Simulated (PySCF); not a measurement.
Geometries of 2 isomers of C6H5N3Se, from PBE0-D3(BJ)/def2-SVP geometry optimisation, gas phase in PySCF. One conformer each, no zero-point energy, no frequencies.

Question: Which is lower in electronic energy at this level?
A.
```xyz
15
angstrom
C      4.191   -0.268    0.152
Se     3.426    1.525    0.090
C      1.681    1.057    0.048
C      0.493    0.775    0.018
C     -0.891    0.435   -0.017
N     -1.212   -0.867    0.003
C     -2.512   -1.117   -0.031
N     -3.482   -0.207   -0.082
C     -3.047    1.051   -0.097
N     -1.780    1.437   -0.067
H      3.905   -0.825   -0.748
H      5.280   -0.131    0.179
H      3.853   -0.785    1.057
H     -2.816   -2.171   -0.016
H     -3.806    1.842   -0.138
```
B.
```xyz
15
angstrom
C     -2.894    0.151   -0.158
N     -2.294   -1.116   -0.469
C     -1.044   -1.314   -0.405
C      0.047   -0.385   -0.028
C      1.410   -0.832   -0.037
C      2.295    0.147    0.335
C      3.704    0.048    0.432
N      4.860   -0.007    0.518
Se     1.343    1.707    0.713
N     -0.184    0.864    0.323
H     -2.671    0.467    0.875
H     -3.983    0.082   -0.286
H     -2.506    0.958   -0.803
H     -0.685   -2.323   -0.665
H      1.715   -1.843   -0.311
```

Answer: B. That is `C/N=C\c1cc(C#N)[se]n1`, 6.2 kcal/mol below the other.

```json
{"SMILES": "C/N=C\\c1cc(C#N)[se]n1", "atoms numbered as above": "[CH3:1]/[N:2]=[CH:3]\\[c:4]1[cH:5][c:6]([C:7]#[N:8])[se:9][n:10]1", "E (Eh)": "-2796.07517", "relative (kcal/mol)": "0.0", "relative (kJ/mol)": "0.0", "dipole (D)": "1.47"}
{"SMILES": "C[Se]C#Cc1ncncn1", "atoms numbered as above": "[CH3:1][Se:2][C:3]#[C:4][c:5]1[n:6][cH:7][n:8][cH:9][n:10]1", "E (Eh)": "-2796.06533", "relative (kcal/mol)": "6.2", "relative (kJ/mol)": "25.8", "dipole (D)": "2.83"}
```

As drawn, the lower has a C≡N group and a C=N bond, which the higher lacks; the higher has a C≡C bond, which the lower lacks.

Timing: of two timed runs behind this (PBE0-D3(BJ)/def2-SVP geometry optimisation; inputs of 15 atoms), the shorter needed 87 s of wall time and the longer 3.7 min, on one thread of Arm Neoverse V1 (where recorded). Some hosts were shared with other jobs.
